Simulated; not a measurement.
Reactions of `[SiH3][O][Zn][Cl]`.

Calculated with an electronic-structure code (gas phase, PBE0-D4/def2-TZVP geometries, no zero-point term in ΔE). CCSD(T)/CBS is the MP2 limit (def2-TZVPP, def2-QZVPP) plus CCSD(T) − MP2 in def2-TZVPP, frozen cores. This one scheme is used for every species. For Br, Ga, Ti outer-core shells are correlated without core-valence functions, which leaves a few kJ/mol of doubt a bond. Scalar relativity is left out up to krypton. Each species was taken in one conformer, which may not be the lowest.

Problem. Order these by ΔE at CCSD(T)/CBS, lowest first. (Best estimate.)
A. `[SiH3][O][Zn][Cl]` + HBr → `[Cl][Zn][Br]` + `O[SiH3]`
B. `[SiH3][O][Zn][Cl]` + `O=CBBr` → `[Cl][Zn][Br]` + `O=CBO[SiH3]`
C. `[SiH3][O][Zn][Cl]` + `CN[SiH](F)Br` → `F[SiH](Br)N[SiH3]` + `C[O][Zn][Cl]`
D. `[SiH3][O][Zn][Cl]` + `[OH][Ga]([SH])[Cl]` → `[Cl][Zn][Cl]` + `[OH][Ga]([SH])[O][SiH3]`
E. `[SiH3][O][Zn][Cl]` + `OC(O)O[SiH3]` → `[SiH3][O][Zn][O][SiH3]` + `OC(O)Cl`
F. `[SiH3][O][Zn][Cl]` + `[OH][Ti]([SH])([SH])[SH]` → `[OH][Zn][O][SiH3]` + `[SH][Ti]([SH])([SH])[Cl]`
G. `[SiH3][O][Zn][Cl]` + CH₃OH → `C[O][Zn][Cl]` + `O[SiH3]`
H. `[SiH3][O][Zn][Cl]` + `C[O][Al]([OH])[OH]` → `C[O][Zn][Cl]` + `[OH][Al]([OH])[O][SiH3]`

Solution. B (-150.8 kJ/mol), A (-89.6 kJ/mol), D (-27.9 kJ/mol), H (+4.0 kJ/mol), G (+32.4 kJ/mol), F (+68.5 kJ/mol), C (+82.5 kJ/mol), E (+92.6 kJ/mol).

Largest T1 diagnostic: 0.028, for `[SH][Ti]([SH])([SH])[Cl]`, so its coupled-cluster energy is less sure.

Wall-clock times of runs on species here (2 to 11 atoms): PBE0-D4/def2-TZVPP single point (21 runs), 0.5 to 8.5 s each on 2 to 4 threads, plus one NVIDIA H100 GPU for 3 of the runs; PBE0-D4/def2-TZVP vibrational analysis (14 runs), 3.5 s to 4.5 min each on 2 to 4 threads, plus one NVIDIA H100 GPU for one of the runs. They ran on various AMD EPYC and Arm Neoverse processors (where recorded). Some hosts and some GPUs were shared with other jobs. The program was a development build.
